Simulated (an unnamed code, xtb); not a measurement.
System: LaCl, net charge 0, singlet state. SMILES: [Cl][La]

Atoms: La1, Cl2. Bonds: La1-Cl2.

Optimised bond lengths (Å) and angles (degrees) at several levels: GFN-FF with xtb; GFN2-xTB with xtb; HF/def2-TZVP with the unnamed code; SVWN5/def2-TZVP with the unnamed code; r2SCAN/def2-TZVP with the unnamed code; B3LYP-D3(BJ)/def2-TZVP with the unnamed code; PBE0/def2-TZVP with the unnamed code.

| coordinate | GFN-FF | GFN2-xTB | HF/def2-TZVP | SVWN5/def2-TZVP | r2SCAN/def2-TZVP | B3LYP-D3(BJ)/def2-TZVP | PBE0/def2-TZVP |
|---|---|---|---|---|---|---|---|
| La1-Cl2 | 2.460 | 2.803 | 2.592 | 2.496 | 2.535 | 2.551 | 2.524 |
